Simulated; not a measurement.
Values are calculated unless marked as measured or tabulated.
Species: No XXXVIII. Configuration: [Kr] 4d10 4f14 5s2 5p3 (the NIST ground configuration). Code: a radial shooting solver on a logarithmic mesh with Libxc functionals. Model: scalar-relativistic Kohn-Sham, PBE, spin-polarised, spherical densities, finite nucleus; open shells are filled with parallel spins first (spin-orbit coupling, left out, can overturn this in heavy ions); Fermi nuclear charge, rms radius 5.9 fm (estimated from 0.836 A^(1/3) + 0.57 fm).

Normalised radial functions P(r) = r R(r), r in bohr:

| r | 4d up |
|---|---|
| 0.0007295 | 0.0000 |
| 0.0009424 | 0.0001 |
| 0.001217 | 0.0002 |
| 0.001585 | 0.0003 |
| 0.002048 | 0.0007 |
| 0.002645 | 0.0013 |
| 0.003444 | 0.0026 |
| 0.004449 | 0.0050 |
| 0.005747 | 0.0096 |
| 0.007483 | 0.0187 |
| 0.009666 | 0.0354 |
| 0.01249 | 0.0659 |
| 0.01626 | 0.1222 |
| 0.021 | 0.2153 |
| 0.02713 | 0.3634 |
| 0.03533 | 0.5867 |
| 0.04563 | 0.8621 |
| 0.05895 | 1.1362 |
| 0.07676 | 1.2771 |
| 0.09915 | 1.0820 |
| 0.1291 | 0.3911 |
| 0.1668 | -0.6553 |
| 0.2154 | -1.6511 |
| 0.2805 | -2.0743 |
| 0.3624 | -1.7238 |
| 0.4681 | -0.9837 |
| 0.6095 | -0.3531 |
| 0.7873 | -0.0764 |
| 1.017 | -0.0085 |
| 1.324 | -0.0004 |
| 1.711 | 0.0000 |

4d up: eigenvalue -2240.5 eV, 1 radial node at r = 0.143 bohr, <r> = 0.300 bohr, 90 % of the charge inside 0.440 bohr.

Run time: the calculation behind this took 0.26 s on one thread (processor not recorded).
